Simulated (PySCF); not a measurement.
# Cost of excited-state runs on SMILES O=C[C@@H]1CCC[Si@@H]1F, C5H9FOSi

Molfile (atoms numbered from 1):
```
C5H9FOSi
     RDKit          3D

 17 17  0  0  0  0  0  0  0  0999 V2000
    1.3608   -1.5452   -1.5671 O   0  0  0  0  0  0  0  0  0  0  0  0
    1.7623   -0.6274   -0.9040 C   0  0  0  0  0  0  0  0  0  0  0  0
    1.1125   -0.0837    0.3164 C   0  0  2  0  0  0  0  0  0  0  0  0
    0.0054   -0.9989    0.8554 C   0  0  0  0  0  0  0  0  0  0  0  0
   -1.2738   -0.7341    0.0637 C   0  0  0  0  0  0  0  0  0  0  0  0
   -1.5282    0.7811    0.0375 C   0  0  0  0  0  0  0  0  0  0  0  0
    0.1962    1.5482   -0.1314 Si  0  0  2  0  0  4  0  0  0  0  0  0
    0.5286    2.0124   -1.6429 F   0  0  0  0  0  0  0  0  0  0  0  0
    2.6854   -0.0812   -1.1863 H   0  0  0  0  0  0  0  0  0  0  0  0
    1.8894    0.0949    1.0607 H   0  0  0  0  0  0  0  0  0  0  0  0
   -0.1613   -0.7800    1.9122 H   0  0  0  0  0  0  0  0  0  0  0  0
    0.3018   -2.0445    0.7594 H   0  0  0  0  0  0  0  0  0  0  0  0
   -1.1316   -1.0985   -0.9541 H   0  0  0  0  0  0  0  0  0  0  0  0
   -2.1190   -1.2682    0.4998 H   0  0  0  0  0  0  0  0  0  0  0  0
   -2.0017    1.0897    0.9701 H   0  0  0  0  0  0  0  0  0  0  0  0
   -2.2103    1.0484   -0.7678 H   0  0  0  0  0  0  0  0  0  0  0  0
    0.5765    2.6993    0.6684 H   0  0  0  0  0  0  0  0  0  0  0  0
  1  2  2  0
  2  3  1  0
  3  4  1  0
  4  5  1  0
  5  6  1  0
  6  7  1  0
  7  8  1  0
  7  3  1  0
  2  9  1  0
  3 10  1  1
  4 11  1  0
  4 12  1  0
  5 13  1  0
  5 14  1  0
  6 15  1  0
  6 16  1  0
  7 17  1  1
M  END
```

PySCF with density fitting, on 1 thread of an Arm Neoverse V1, shared host. Command: `OMP_NUM_THREADS=1 python excited_run.py task.json out`

(1) How long does this run take, and how much memory?
- circular dichroism and optical rotation, CAM-B3LYP/def2-SVPD; 16 states

Results:

(1) 
```
                                    run                level  basis functions  wall time  peak memory (GiB)
circular dichroism and optical rotation  CAM-B3LYP/def2-SVPD              242    2.5 min                1.1
```
Times from a shared host are rough.
